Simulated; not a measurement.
Reaction (substitution at a C–O bond): `COC(C)(O)F` + `C[N](C)[Cd][SH]` → `C[S][Cd][N](C)C` + `CC(O)(O)F`

Computed with an electronic-structure code on PBE0-D4/def2-TZVP structures; ΔE is electronic, products minus reactants. CCSD(T)/CBS is the MP2 limit (def2-TZVPP, def2-QZVPP) plus CCSD(T) − MP2 in def2-TZVPP, frozen cores. DFT in def2-TZVPP. Elements past krypton have def2 core potentials. For Cd outer-core shells are correlated without core-valence functions, which leaves a few kJ/mol of doubt a bond. Each species was taken in one conformer, which may not be the lowest.

`COC(C)(O)F`:

Cartesian coordinates in Å:
```
C 1.530 -0.374 0.545
O 0.355 0.190 1.086
C -0.771 0.118 0.278
C -0.634 0.773 -1.072
O -1.199 -1.178 0.105
F -1.710 0.801 1.008
H 2.247 -0.433 1.363
H 1.951 0.253 -0.247
H 1.351 -1.380 0.153
H -1.607 0.779 -1.560
H -0.285 1.796 -0.943
H 0.066 0.221 -1.699
H -1.294 -1.566 0.983
```

`C[N](C)[Cd][SH]`:

```xyz
12

C    -0.953   -1.193   -0.429
N    -0.192   -0.142    0.193
C    -1.032    0.765    0.930
Cd    1.549    0.471   -0.589
S     3.644    1.102   -1.377
H    -0.304   -1.899   -0.953
H    -1.701   -0.827   -1.153
H    -1.506   -1.767    0.332
H    -1.586    0.224    1.713
H    -1.785    1.275    0.305
H    -0.442    1.537    1.431
H     4.307    0.454   -0.404
```

`C[S][Cd][N](C)C`:

```xyz
15

C     2.363   -1.320   -2.567
S     1.239   -2.410   -1.637
Cd    0.094   -0.935   -0.254
N    -0.992    0.178    1.014
C    -2.086    0.985    0.545
C    -0.419    0.702    2.224
H     2.929   -1.967   -3.238
H     1.820   -0.592   -3.169
H     3.066   -0.806   -1.912
H    -2.539    0.560   -0.354
H    -2.877    1.043    1.309
H    -1.797    2.025    0.312
H    -0.009    1.721    2.113
H    -1.179    0.754    3.020
H     0.387    0.062    2.594
```

`CC(O)(O)F`:

```xyz
10

C    -0.054    1.121    0.099
C    -0.103   -0.367   -0.123
O     0.213   -0.656   -1.412
O     0.730   -1.101    0.702
F    -1.407   -0.794    0.144
H    -0.366    1.355    1.118
H     0.963    1.475   -0.061
H    -0.727    1.618   -0.599
H     0.352   -1.609   -1.470
H     0.399   -1.041    1.603
```

CCSD(T)/CBS gives -0.27 eV.

(1) Another level gave -0.27 eV. Which?
A. ωB97X-V/def2-TZVPP
B. PBE/def2-TZVPP
C. r2SCAN-D4/def2-TZVPP
D. HF/def2-TZVPP

Largest T1 diagnostic among the species: 0.014.

Answers

(1) C. r2SCAN-D4 -0.27, HF/def2-TZVPP -0.16, ωB97X-V -0.22, PBE -0.32 eV.

In def2-TZVPP, CCSD(T) changes the Hartree–Fock value by −0.06 eV (the triples alone add −0.01 eV) and MP2 changes it by −0.13 eV.

CCSD(T)/CBS has its own doubt, a few kJ/mol and more with outer-core shells, so smaller differences from it don't rank the levels.

Wall-clock times of runs on species here (10 to 15 atoms): PBE0-D4/def2-TZVPP single point (4 runs), 1.6 to 3.5 s each on 2 to 4 threads, plus one NVIDIA H100 GPU for 3 of the runs; wB97X-V/def2-TZVPP single point (4 runs), 1.9 to 7.6 s each on 2 to 4 threads, plus one NVIDIA H100 GPU for 3 of the runs; CCSD(T)/def2-TZVPP single point (4 runs), 3.9 to 90 s each on 2 to 4 threads, plus one NVIDIA H100 GPU for 3 of the runs; PBE0-D4/def2-TZVP vibrational analysis, 2.3 min on one NVIDIA H100 GPU, with 2 threads. They ran on AMD EPYC 7R13 or Arm Neoverse V2 (where recorded). Some hosts and some GPUs were shared, so the times are rough. The program was a development build.
